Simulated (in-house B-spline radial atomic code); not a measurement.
Ionising At II (At+) with different functionals

Computed with a B-spline radial code for spherical atoms: scalar-relativistic (spin-free X2C) Hamiltonian, Fermi nucleus of rms radius 5.53912 fm, spin-polarised at highest spin, spherical fractional occupations for the functionals, and exact exchange of hybrids averaged over the configuration. The ionisation energy is the difference of two self-consistent energies, [Xe] 4f14 5d10 6s2 6p4 → [Xe] 4f14 5d10 6s2 6p3, without Breit or QED terms; ε is the level of the shell that loses the electron (its least bound occupied spin orbital). There is no spin-orbit coupling in this Hamiltonian.

```csv
method,rung,ΔSCF (eV),-ε(6p) (eV)
PBE0,global hybrid,17.67,14.83
B3LYP,global hybrid,17.94,14.77
TPSSh,global hybrid,17.59,14.14
M06-2X,global hybrid,17.32,15.39
BHandHLYP,global hybrid,17.78,15.91
r2SCAN0,global hybrid,?,?
B97-1,global hybrid,?,?
HSE06,range-separated hybrid,17.73,14.48
wB97X,range-separated hybrid,18.21,17.40
CAM-B3LYP,range-separated hybrid,18.00,16.36
LC-wPBE,range-separated hybrid,17.74,17.58
```

What does B97-1 give?

ΔSCF 17.89 eV, and -ε(6p) = 14.64 eV.

What does r2SCAN0 give?

ΔSCF 17.44 eV, and -ε(6p) = 14.79 eV.

Among the functionals, which spreads more, the ΔSCF values or the orbital energies?

The orbital energies: ΔSCF values span about 0.89 eV and the orbital energies 3.44 eV.

How do they compare with the NIST value?

NIST lists 17.88 eV ± 0.02 (semi-empirical, ground level to ground level). Errors run from -0.56 to +0.33 eV; B97-1 is closest (+0.01 eV), but part of that can be cancellation, since the calculations leave out spin-orbit coupling, Breit-QED terms, multiplet and fine-structure energies.

Cost: 11 timed runs behind this took 0.73 to 5.4 s of wall time each (median 0.91 s), on one thread (processor not recorded).
